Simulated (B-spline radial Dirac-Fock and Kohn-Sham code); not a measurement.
Calculated with a radial finite-basis atomic code, using the Dirac equation of a negative muon with reduced mass in the field of a spherical finite nucleus, with the Uehling potential to all orders; nuclear polarisation, deformation, hyperfine structure, self-energy, higher-order vacuum polarisation, relativistic recoil and electron screening are left out. The nuclear charge is a Fermi distribution (skin thickness 2.3 fm).

**Question.** A muonic atom of atomic mass 209.00 u emits these computed lines: 2p3/2 → 1s1/2 6383 keV, 3d5/2 → 2p3/2 2830 keV, 4f7/2 → 3d5/2 1082 keV, 5g9/2 → 4f7/2 497.7 keV. Which element is it, and what rms charge radius was used?

**Answer.** Radium (Z = 88, nuclide ²⁰⁹Ra); the high transitions hardly feel the nucleus and fix Z. The 2p → 1s line lies 12680 keV below the value for a point nucleus without QED, which for this nuclear model gives a radius near 5.59 fm (5.5853 fm was used).
